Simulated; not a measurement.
**A basis-limit estimate, worked out**

An elementary step of C$_{5}$H$_{11}$B, singlet (C₃H₉B ([CH3][B]([CH3])[CH3]) + C₂H₂ (C#C) → C₅H₁₁B ([CH3][CH][CH][B]([CH3])[CH3]); B–C broken or loosened, B–C, C–C formed or tightened). “Start” and “end” are the PBE0-D4/def2-TZVP structures reached by relaxing down either side of its saddle point, with the molecules still in contact.

Computed with an electronic-structure code (basis: def2-TZVPP and def2-QZVPP); correlated methods freeze the cores.

Energies in eV:

| quantity | end | start |
| --- | --- | --- |
| Hartree–Fock, triple zeta (X = 3) | -6000.29644 | -5998.73314 |
| Hartree–Fock, quadruple zeta (X = 4) | -6000.57499 | -5999.01310 |
| MP2 correlation, X = 3 | -25.95489 | -25.93883 |
| MP2 correlation, X = 4 | -27.57695 | -27.56207 |
| CCSD(T) correlation, X = 3 | -28.83630 | -28.79077 |

**Question.** Work out the step energy at the basis limit: extrapolate Hartree–Fock as E(X) = E∞ + A exp(−7.88 √X) and the MP2 correlation as E(X) = E∞ + B X^−2.97 (the exponents that Neese and Valeev fitted for def2-TZVPP and QZVPP), then add CCSD(T) − MP2 in triple zeta.

**Answer.** Each step is linear, so take the differences first (end − start): Hartree–Fock -1.56330 (X = 3) and -1.56189 (X = 4); MP2 correlation -0.01606 and -0.01488; CCSD(T) correlation -0.04553.
Two points give E∞ = E(4) + w [E(4) − E(3)], with w = 1/(exp(7.88 (2 − √3)) − 1) = 0.1377 for Hartree–Fock and w = 1/((4/3)^2.97 − 1) = 0.7407 for the correlation.
Hartree–Fock: -1.56189 + 0.1377 × 0.00141 = -1.5617 eV.
MP2 correlation: -0.01488 + 0.7407 × 0.00118 = -0.0140 eV.
CCSD(T) − MP2: -0.04553 − (-0.01606) = -0.0295 eV.
Sum: -1.5617 + (-0.0140) + (-0.0295) = -1.6052 eV, or -37.02 kcal/mol. Plain CCSD(T) in triple zeta gives -1.6088 eV, so the larger basis shifts the result by 0.0036 eV.

No T1 diagnostic of these runs exceeds 0.014.

Labels in which every atom is bracketed show which atoms are joined, not bond orders.

For scale, one of the runs: CCSD(T)/def2-TZVPP, 340 basis functions, launched by `dft run in.yaml --threads 4 --pin off --events-out ev --progress --plain --max-ram 46080MiB --backend cuda --devices 0, --max-vram 37GiB`. The run took 5.5 s on 4 CPU threads of an AMD EPYC 7R13 and a share of one NVIDIA H100 (shared host), with 0.85 GiB of host memory at its peak.
